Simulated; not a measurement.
Two structures, one formula

The two ends of one reaction step of C2H8OSi, closed shell (PBE0-D4/def2-TZVP).

A:

Si1  (-0.432, 0.243, -0.215)
C2  (0.843, 1.304, 0.623)
C3  (-0.247, -1.555, 0.249)
H4  (-1.806, 0.684, 0.174)
O5  (-0.213, 0.474, -1.840)
H6  (1.851, 0.996, 0.334)
H7  (0.717, 2.354, 0.346)
H8  (0.761, 1.226, 1.710)
H9  (0.748, -1.927, -0.011)
H10  (-0.986, -2.178, -0.263)
H11  (-0.390, -1.692, 1.325)
H12  (-0.846, 0.070, -2.434)
(Å)

B:

```
12
angstrom
Si -0.8448 0.3575 0.5961
C 0.8607 1.1953 0.7647
C -0.2455 -1.4471 0.3349
H -1.7870 0.6674 -1.7467
O -0.8630 0.6706 -1.4740
H 1.6105 0.8357 0.0509
H 0.7927 2.2831 0.6857
H 1.2385 0.9731 1.7707
H 0.6202 -1.5446 -0.3350
H -1.0419 -2.1121 -0.0123
H 0.0746 -1.8342 1.3101
H -0.4153 -0.0445 -1.9453
```

Computed with an electronic-structure code (basis: def2-TZVPP); correlated methods freeze the cores. B3LYP uses VWN-RPA correlation.

**Question.** Which structure is lower at CCSD(T), and by how much? (An estimate is asked for; the value comes from the calculation.)

**Answer.** By the calculation: A, by 66.24 kcal/mol (electronic energy, against the other). By their contacts, A is C₂H₈OSi (C[SiH](C)O) and B is C₂H₈OSi ([CH3][Si]([CH3])[OH2]).

All methods give the same order:

| method | E(B) − E(A) (kcal/mol) |
| --- | --- |
| SPW92 | 62.14 |
| PBE-D4 | 61.73 |
| BLYP-D4 | 62.40 |
| r2SCAN-D4 | 68.46 |
| B97M-V | 66.91 |
| PBE0-D4 | 65.41 |
| B3LYP-D4 | 65.68 |
| r2SCAN0-D4 | 69.60 |
| BHLYP-D4 | 69.60 |
| CAM-B3LYP-D4 | 68.07 |
| wB97X-V | 68.35 |
| wB97M-V | 64.78 |
| B2PLYP | 67.62 |
| PBE-QIDH | 68.99 |
| RPA on PBE | 64.60 |
| HF | 73.56 |
| MP2 | 68.94 |
| CCSD | 67.32 |
| CCSD(T) | 66.24 |

The T1 diagnostic stays at or below 0.012.

Labels in which every atom is bracketed show which atoms are joined, not bond orders.

For scale, one of the runs: CCSD(T)/def2-TZVPP, 247 basis functions, launched by `dft run in.yaml --threads 4 --pin off --events-out ev --progress --plain --max-ram 9574MiB`. The run took 110 s on 4 CPU threads of an Intel Xeon (shared host), with 5.1 GiB of host memory at its peak.
